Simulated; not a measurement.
The francium ion Fr8+, 79 electrons, occupied as [Xe] 4f14 5d10 6s1. Calculated with a radial shooting solver on a logarithmic mesh with Libxc functionals: scalar-relativistic Kohn-Sham, BLYP, spin-polarised, spherical densities, finite nucleus; open shells are filled with parallel spins first (spin-orbit coupling, left out, can overturn this in heavy ions); Fermi nuclear charge, rms radius 5.6951 fm.

Normalised radial functions P(r) = r R(r), r in bohr:

```
   r/bohr * 5p up, o 5d up, + 6s down (the largest magnitude, 1.16, reaches the edge; | marks zero, & curves that meet)
 0.002422                             & +
 0.003731                             o* +
 0.005747                             o *+
 0.008852                             o  &
  0.01363                             o+   *
  0.02083                            +|o     *
  0.03209                         +   |  o     *
  0.04943                         +   |    *o
  0.07614                         *   | +      o
   0.1173                 *           |     +  o
   0.1792                           o*+
   0.2761               o    +        |                *
   0.4252                        o    |  &
    0.655  *                          |           +      o
    1.009    *               +        |                         o
    1.554      +               *      |           o
    2.375                   +        *| o
    3.658                            +&
```

5p up: eigenvalue -241.93 eV, 3 radial nodes at r = 0.0642, 0.184, 0.442 bohr, <r> = 0.842 bohr, 90 % of the charge inside 1.20 bohr. 5d up: eigenvalue -154.70 eV, 2 radial nodes at r = 0.168, 0.469 bohr, <r> = 1.01 bohr, 90 % of the charge inside 1.47 bohr. 6s down (empty): eigenvalue -116.03 eV, 5 radial nodes at r = 0.0170, 0.0690, 0.177, 0.394, 0.871 bohr, <r> = 1.58 bohr, 90 % of the charge inside 2.21 bohr.

Time and hardware: the calculation behind this needed 0.3 s on one thread (processor not recorded).
